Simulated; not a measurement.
The numbers below are computed, except where a source is named.
The copernicium ion Cn0.75+, configuration [Hg] 5f14 6p5.25 6d10 7s2 (fractional occupations, a model configuration).

Code: a radial shooting solver on a logarithmic mesh with Libxc functionals. Model: scalar-relativistic Kohn-Sham, LDA (Slater exchange, Perdew-Wang correlation), spin-unpolarised, spherical densities, point nucleus.

Energy parts (hartree):
total: -47045.3745
kinetic: 63503.7029
electron-nucleus: -126572.9581
Hartree: 16686.0443
exchange-correlation: -662.1637

Orbitals (lengths in bohr, moments of r in powers of bohr; <r^-3> diverges for s and p1/2; r(max) is where P^2 peaks):
| orbital | occ. | eigenvalue (hartree) | <r^4> | <r^-3> | r(max) | <r> |
|---|---|---|---|---|---|---|
| 1s | 2 | -7117.003 | 6.065e-08 | - | 0.005193 | 0.009719 |
| 2s | 2 | -1449.669 | 7.389e-06 | - | 0.03403 | 0.04091 |
| 2p | 6 | -1079.847 | 9.224e-06 | 116400 | 0.03186 | 0.04157 |
| 3s | 2 | -388.2484 | 0.0002648 | - | 0.09881 | 0.1070 |
| 3p | 6 | -289.8486 | 0.0004021 | 30650 | 0.1080 | 0.1173 |
| 3d | 10 | -231.9979 | 0.0003248 | 2679 | 0.08952 | 0.1083 |
| 4s | 2 | -110.9057 | 0.004959 | - | 0.2193 | 0.2285 |
| 4p | 6 | -79.16889 | 0.008234 | 8896 | 0.2469 | 0.2579 |
| 4d | 10 | -57.17536 | 0.01002 | 733.2 | 0.2497 | 0.2664 |
| 4f | 14 | -36.73571 | 0.009112 | 172.1 | 0.2102 | 0.2528 |
| 5s | 2 | -28.92485 | 0.07157 | - | 0.4369 | 0.4508 |
| 5p | 6 | -18.36439 | 0.1340 | 2552 | 0.5034 | 0.5246 |
| 5d | 10 | -10.35868 | 0.2305 | 185.3 | 0.5539 | 0.5922 |
| 6s | 2 | -5.43741 | 1.242 | - | 0.8662 | 0.9200 |
| 5f | 14 | -3.04380 | 0.5681 | 31.52 | 0.6129 | 0.7085 |
| 6p | 5.25 | -2.60434 | 3.282 | 513.6 | 1.057 | 1.159 |
| 7s | 2 | -0.61674 | 54.71 | - | 2.005 | 2.310 |
| 6d | 10 | -0.60906 | 18.16 | 21.30 | 1.373 | 1.675 |

The highest occupied level is 6d at -16.573 eV. The density falls to 0.001 e/bohr^3 at r = 4.06 bohr. Summed over all electrons, <r^2> = 71.43 bohr^2, which gives a Langevin (diamagnetic) susceptibility term of -56.6 x 10^-6 cm^3/mol.

Cost: the calculation behind this took 0.27 s of wall time on one thread (processor not recorded).
